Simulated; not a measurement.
All-electron atom: the mendelevium ion Md2+ in [Rn] 5f12 6d1 (not the ground configuration).

Method: scalar-relativistic Kohn-Sham, PBE, spin-polarised, spherical densities, finite nucleus; open shells are filled with parallel spins first (spin-orbit coupling, left out, can overturn this in heavy ions); Fermi nuclear charge, rms radius 5.89 fm (estimated from 0.836 A^(1/3) + 0.57 fm); computed with a radial shooting solver on a logarithmic mesh with Libxc functionals.

Energy parts (hartree):
part                       energy
total                 -35607.3960
kinetic                43749.0150
electron-nucleus      -91805.6616
Hartree                13009.4923
exchange-correlation    -560.2417

Orbitals (lengths in bohr, moments of r in powers of bohr; r(90%) holds 90 % of the orbital's charge):
orbital,occ.,eigenvalue (hartree),<r^2>,r(90%)
1s down,1,-5373.860,0.0001988,0.0221
1s up,1,-5373.860,0.0001988,0.0221
2s up,1,-1043.319,0.002931,0.0777
2s down,1,-1043.318,0.002931,0.0777
2p up,3,-834.8609,0.002774,0.0779
2p down,3,-834.8601,0.002774,0.0779
3s up,1,-271.5481,0.01883,0.189
3s down,1,-271.5368,0.01883,0.189
3p up,3,-214.8812,0.02105,0.202
3p down,3,-214.8691,0.02105,0.202
3d up,5,-172.6219,0.01770,0.190
3d down,5,-172.6121,0.01770,0.190
4s up,1,-73.27723,0.08519,0.393
4s down,1,-73.26981,0.08519,0.393
4p up,3,-54.83879,0.1023,0.433
4p down,3,-54.83270,0.1023,0.433
4d up,5,-38.73434,0.1105,0.457
4d down,5,-38.72742,0.1105,0.457
4f up,7,-22.55528,0.1040,0.459
4f down,7,-22.54433,0.1040,0.459
5s up,1,-17.45444,0.3457,0.783
5s down,1,-17.42086,0.3452,0.782
5p up,3,-11.52530,0.4479,0.897
5p down,3,-11.48331,0.4474,0.896
5d up,5,-5.98247,0.6016,1.06
5d down,5,-5.93490,0.6010,1.06
6s up,1,-2.99223,1.656,1.73
6s down,1,-2.94638,1.659,1.73
6p up,3,-1.61330,2.680,2.23
6p down,3,-1.57109,2.687,2.24
5f up,7,-0.94483,1.315,1.65
5f down,5,-0.89571,1.323,1.66
6d up,1,-0.55029,7.183,3.80
6d down,0,-0.51365,7.233,3.81

The highest occupied level is 6d up at -14.974 eV. Spin moment in Bohr magnetons: 3. Summed over all electrons, <r^2> = 55.52 bohr^2, which gives a Langevin (diamagnetic) susceptibility term of -44 x 10^-6 cm^3/mol. The density falls to 0.001 e/bohr^3 at r = 3.76 bohr.

Timing: the calculation behind this needed 0.42 s of wall time on one thread (processor not recorded).
